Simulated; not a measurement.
Ca2+, 18 electrons, occupied as [Ne] 3s1.5 3p6 3d0.5 (fractional occupations, a model configuration). Calculated with a radial shooting solver on a logarithmic mesh with Libxc functionals: scalar-relativistic Kohn-Sham, PBE, spin-polarised, spherical densities, finite nucleus; open shells are filled with parallel spins first; Fermi nuclear charge, rms radius 3.4776 fm.

Unscreened Slater integrals over Kohn-Sham orbitals (cm^-1). They are taken over the spin-up orbitals.

| integral | value |
|---|---|
| F0(3d,3d) | 120270 |
| F2(3d,3d) | 55654 |
| F4(3d,3d) | 34631 |
| F0(3d,3p) | 136350 |
| F2(3d,3p) | 63793 |
| G1(3d,3p) | 79767 |
| G3(3d,3p) | 47728 |
| F0(3d,3s) | 140770 |
| G2(3d,3s) | 59566 |
| F0(3d,2p) | 169130 |
| F2(3d,2p) | 25219 |
| G1(3d,2p) | 16197 |
| G3(3d,2p) | 9131.8 |
| F0(3p,3p) | 159170 |
| F2(3p,3p) | 80150 |
| F0(3p,3s) | 165510 |
| G1(3p,3s) | 110140 |
| F0(3p,2p) | 216590 |
| F2(3p,2p) | 40264 |
| G0(3p,2p) | 15900 |
| G2(3p,2p) | 16289 |
| F0(3s,3s) | 172680 |
| F0(3s,2p) | 229570 |
| G1(3s,2p) | 18173 |
| F0(2p,2p) | 613230 |
| F2(2p,2p) | 286540 |

Derived for the open shells (J is the average intra-shell exchange parameter used in DFT+U). 3d: Racah B = F2/49 - 5 F4/441 = 743.2 cm^-1, C = 35 F4/441 = 2749 cm^-1, C/B = 3.70, F4/F2 = 0.622, J = (F2 + F4)/14 = 6449 cm^-1.

The calculation behind this took 0.19 s (wall time) on one thread (processor not recorded).
